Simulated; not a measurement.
Basis-set extrapolation for C2H5AlFN, SMILES `C[C]1(F)[NH][AlH]1` (PBE0-D4/def2-TZVP geometry, frozen core, the Gaussian-basis code of the program). Multiplicity 1, RHF reference.

|  | def2-TZVPP | def2-QZVPP |
| --- | --- | --- |
| HF | -474.508300 | -474.526119 |
| MP2 correlation | -0.873543 | -0.940389 |
| CCSD(T) correlation | -0.937957 | not run |

Energies in hartree. Use E(X) = E(∞) + A·exp(−7.88·√X) for Hartree–Fock and E(X) = E(∞) + B·X^(−2.97) for correlation, with X = 3 and 4, and add CCSD(T) minus MP2 of the smaller set to the MP2 limit.

Question: What is the CCSD(T) energy at the basis-set limit?

Answer: HF limit: -474.526119 + (-0.017819) × 0.13774 = -474.52857. MP2 limit: -0.940389 + (-0.066846) × 0.74074 = -0.98990. Higher-order term: -0.937957 − (-0.873543) = -0.06441. Total: -475.58288 hartree, 358.7 kJ/mol below CCSD(T)/def2-TZVPP.

Wall times of runs on this molecule (10 atoms): PBE0-D4/def2-TZVPP single point, 2.2 s; CCSD(T)/def2-TZVPP single point, 93 s. They ran on 4 threads of Arm Neoverse V2. The hosts were shared, and the program was a development build.
